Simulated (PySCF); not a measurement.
## Property card for `O=S(=O)([O-])c1ccco1`

C₄H₃O₄S (charge -1).
Z-matrix (Å and degrees, GFN2-xTB geometry), rows numbered from 1:
```
O 
S   1  1.4579
O   2  1.4572  1  114.56
O   2  1.4574  1  114.50  3   135.60
C   2  1.8238  1  102.75  3  -112.27
C   5  1.3619  2  130.08  1    -1.48
C   6  1.4177  5  106.35  2  -179.85
C   7  1.3614  6  105.58  5     0.08
O   5  1.3412  2  119.80  1   178.79
H   6  1.0698  5  125.58  2     0.04
H   7  1.0733  6  127.57  5  -179.80
H   8  1.0738  7  132.06  6   179.83
```

Structural features include: aromatic ring with oxygen.

From GFN2-xTB geometry:

```yaml
Point_group_of_the_GFN2-xTB_geometry: Cs
Rotational_constants_A_B_C_of_the_GFN2-xTB_geometry: 3.375, 1.077, 0.967 GHz
```

**PBE0/pcSseg-1 ground state and GIAO shieldings, non-relativistic (PySCF)**

```yaml
HOMO_energy: -2.30 eV
LUMO_energy: 3.73 eV
HOMO–LUMO_gap: 6.03 eV
Lowest_Hirshfeld_atomic_charge: -0.42 e on O3/O4
Highest_Hirshfeld_atomic_charge: +0.43 e on S2
13C_chemical_shifts_computed_TMS_as_zero_by_class: 176.4 (C5), 139.5 (C8), 114.0 (C7), 108.7 (C6) ppm
1H_chemical_shifts_computed_TMS_as_zero_by_class: 6.98 (H12), 6.37 (H10), 6.12 (H11) ppm
Isotropic_shieldings_of_nuclei_other_than_C_and_H_by_class: 32 (O9), 100 (O1/O3/O4), 198 (S2) ppm
Mayer_bond_orders_between_heavy_atoms: O1–S2 1.68, S2–O3 1.69, S2–O4 1.69, S2–C5 0.79, C5–C6 1.54, C6–C7 1.25, C7–C8 1.59, C8–O9 1.10, O9–C5 1.05
```

Monoisotopic mass of the ion (most abundant isotopes, electron mass counted): 146.9758 u.

The rotational constants make it an asymmetric top with κ = (2B − A − C)/(A − C) = -0.91, nearer the prolate limit (−1). With B = h/(8π²I), that is 505.379 GHz u Å² over I, the principal moments of inertia are 149.7, 469.4 and 522.7 u Å² (most abundant isotopes).

Geometry: GFN2-xTB; no solvent or vibrations. NMR classes are plain means over equivalent atoms (diastereotopic ones count apart unless rotation or inversion swaps them), as if these changed places fast; in this geometry the members of some classes differ. No diffuse functions stand in pcSseg-1, which bears on an anion's orbital energies.

For the NMR shielding job (PBE0/pcSseg-1), hardware: x86-64 server, one thread, on a shared host. Cost: 25 s.
